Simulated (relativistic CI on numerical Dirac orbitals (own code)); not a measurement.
Computed by Dirac-Coulomb-Breit CI, KLI orbitals optimised for each configuration, model QED, unscaled Slater integrals (own radial code, finite nucleus).

Configuration list (outside the closed core [Kr] 4d10): 4f14 5s2 5p2, 4f14 5s2 5p 5d, 4f14 5s 5p3, 4f14 5s2 5d2, 4f14 5p4, 4f14 5s2 5p 5f, 4f14 5s 5p2 5d, 4f14 5s2 5p 5g, 4f14 5s2 5f2, 4f14 5s 5p2 5f, 4f14 5p2 5d2, 4f12 5s2 5p4, 4f14 5s2 5d 5f, 4f14 5s 5p2 5g, 4f14 5s2 5p 6s, 4f14 5s2 5g2, 4f13 5s2 5p3, 4f14 5s 5p 5d2, 4f14 5p3 5d, 4f14 5s2 5d 6s, 4f13 5s 5p4, 4f14 5p2 5f2, 4f14 5s2 5d 5g, 4f14 5s2 5p 6p, 4f14 5s 5p 5d 5f, 4f14 5p3 5f, 4f14 5s2 5f 6s, 4f14 5p2 5g2, 4f14 5s 5p 5d 6s, 4f13 5s2 5p 5d2, 4f14 5p3 6s, 4f14 5s2 5f 5g, 4f13 5s 5p3 5d, 4f14 5s2 5p 6d, 4f14 5s 5p2 6s, 4f13 5s2 5p2 5d. Levels of other configurations are missing.

At this charge energies of transitions that change n are usually good to better than 1 %, and those within a shell (Δn = 0) to a few per cent.

Outline of the computed level scheme of Fl LI. Lowest level of each configuration: 4f14 5s2 5p2 3P_0 at 0.000 eV; 4f14 5s 5p3 3P°_2 at 419.336 eV; 4f14 5s2 5p 5d 3F°_2 at 478.747 eV; 4f14 5s 5p2 5d 3D_1 at 596.993 eV; 4f14 5s2 5p 5f 3G_3 at 751.175 eV; 4f13 5s2 5p3 3G_5 at 797.482 eV; 4f14 5p4 3P_2 at 855.078 eV; 4f14 5s 5p2 5f 3F°_2 at 870.933 eV.

Some strong electric-dipole decays among the lowest 45 levels: 4f14 5s2 5p 5d 3D°_1 → 4f14 5s2 5p2 3P_0 (1.2e+13 s⁻¹); 4f14 5s2 5p 5d 3P°_0 → 4f14 5s2 5p2 3P_1 (8.6e+12 s⁻¹); 4f14 5s2 5p 5d 3F°_3 → 4f14 5s2 5p2 1D_2 (7.9e+12 s⁻¹); 4f14 5s2 5p 5d 3P°_1 → 4f14 5s2 5p2 3P_1 (7.7e+12 s⁻¹); 4f14 5s 5p3 1D°_2 → 4f14 5s2 5p2 1D_2 (6.9e+12 s⁻¹); 4f14 5s2 5p 5d 3D°_2 → 4f14 5s2 5p2 1D_2 (5.8e+12 s⁻¹); 4f14 5s 5p3 3P°_1 → 4f14 5s2 5p2 3P_1 (5.7e+12 s⁻¹); 4f14 5p4 1S_0 → 4f14 5s 5p3 1P°_1 (5.5e+12 s⁻¹).

LS names give the leading component of a level, which can be under half, so a name can repeat, a term be missing and a line seem to break the LS rules.

Run time: the run behind this took 4.2 s of wall time on one thread (processor not recorded).
